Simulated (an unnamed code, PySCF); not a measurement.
Energy difference 2 R1 → P1, each structure at its B3LYP-D3(BJ)/def2-TZVP stationary point, reached from a drawn start (curvature not checked).
P1, Cl4 (SMILES ClCl.ClCl) (charge 0, multiplicity 1):
```json
[
 {"atom": "Cl", "x (Å)": "-2.2266", "y (Å)": "0.0000", "z (Å)": "-1.0069"},
 {"atom": "Cl", "x (Å)": "-2.2266", "y (Å)": "0.0000", "z (Å)": "1.0069"},
 {"atom": "Cl", "x (Å)": "1.2192", "y (Å)": "0.0000", "z (Å)": "0.0000"},
 {"atom": "Cl", "x (Å)": "3.2340", "y (Å)": "0.0000", "z (Å)": "0.0000"}
]
```
R1, Cl2 (SMILES ClCl) (charge 0, multiplicity 1):
```xyz
2

Cl     0.0000     0.0000     1.0068
Cl     0.0000     0.0000    -1.0068
```

P less R. No zero-point or thermal terms. One arrangement of each flexible species, with no search for the lowest. No counterpoise correction.

Programs: unnamed code (Gaussian orbitals); PySCF for the D3/D4 terms. Each number belongs to the level named beside it.

Task: One of these levels gives -1.44 kcal/mol for the reaction energy. Name it.
A) PBE-D3(BJ)/def2-TZVPPD
B) r2SCAN/def2-TZVPPD
C) HF/aug-cc-pV(T+d)Z

Result: A, PBE-D3(BJ)/def2-TZVPPD. The others give 0.85 (HF/aug-cc-pV(T+d)Z), -0.99 (r2SCAN/def2-TZVPPD)

The unnamed code is a program for electronic structure.
